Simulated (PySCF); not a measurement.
**Removing an electron from `C=C/C=C\B(F)F`**

Compound: C₄H₅BF₂.
Z-matrix (Å and degrees, PBE0-D3(BJ)/def2-SVP geometry), rows numbered from 1:
```
C 
C   1  1.3416
C   2  1.4516  1  122.42
C   3  1.3539  2  126.83  1  -179.63
B   4  1.5422  3  126.63  2     0.92
F   5  1.3277  4  123.93  3     0.32
F   5  1.3225  4  120.35  3  -179.90
H   1  1.0924  2  121.53  3  -179.90
H   1  1.0947  2  121.27  3     0.14
H   2  1.0929  1  119.87  3   179.90
H   3  1.0983  2  114.80  1     0.61
H   4  1.0953  3  116.90  2  -179.70
```

Level: CAM-B3LYP/def2-SVPD (PySCF). Frontier orbitals with their largest atomic shares (Löwdin; up to four atoms above 4 %):

| orbital | ε (eV) | main atoms |
| --- | --- | --- |
| HOMO−3 | -12.36 | C1 22 %, C4 13 %, F7 11 %, C2 11 % |
| HOMO−2 | -11.28 | C3 28 %, C2 26 %, C4 17 %, C1 15 % |
| HOMO−1 | -11.18 | C4 19 %, C3 17 %, C2 14 %, B5 10 % |
| HOMO | -8.60 | ? |
| LUMO | -0.98 | C3 21 %, C4 20 %, C1 19 %, B5 13 % |
| LUMO+1 | 1.10 | B5 57 %, C4 7 %, F7 7 %, C3 6 % |
| LUMO+2 | 1.58 | C2 25 %, C1 17 %, C3 12 %, B5 12 % |

What vertical ionisation energy does ΔSCF give, and how far is −ε(HOMO) from it?

ΔSCF: 9.41 eV (908 kJ/mol; threshold wavelength 132 nm); ⟨S²⟩ of the doublet left behind is 0.788, against 0.75 for a pure doublet. −ε(HOMO) is 8.60 eV, 0.81 eV below it. In exact Kohn–Sham theory the two would be equal; CAM-B3LYP (range-separated hybrid) falls short of its own ΔSCF value by 9 %. Holes in the HOMO−1 and HOMO−2 were tried too where these lie within 1.2 eV of the HOMO; the lowest converged state counts.

On which atoms does the HOMO lie?

C4 (alkene CH carbon) 25 %, C1 (terminal =CH2 carbon) 25 %, C2 (alkene CH carbon) 19 %, C3 (alkene CH carbon) 16 %, so no atom holds as much as 40 %. The HOMO−1 lies 2.58 eV lower.

And the vertical electron affinity, the fundamental gap, Mulliken's electronegativity and the hardness (with the factor ½)?

EA = 0.25 eV by ΔSCF (−ε(LUMO) = 0.98 eV). IE − EA = 9.16 eV against an orbital gap of 7.62 eV; (IE + EA)/2 = 4.83 eV; (IE − EA)/2 = 4.58 eV.

Shift the occupied levels rigidly so that −ε(HOMO) equals the ΔSCF value. What binding energies result?

The shift is +0.81 eV: HOMO 9.41, HOMO−1 11.99, HOMO−2 12.09, HOMO−3 13.17 eV. A rigid shift is only a rough guide to the deeper ionisations.

What kinetic energy would electrons from this vertical process carry with 118.2 nm light (10.49 eV)?

10.49 − 9.41 = 1.08 eV.

One conformer (not necessarily the lowest) at the PBE0-D3(BJ)/def2-SVP geometry, without solvent, vibrations or thermal averaging.

The TDDFT CAM-B3LYP/def2-SVPD run behind this (12 atoms in its input) took 44 s of wall time on one thread (processor not recorded).
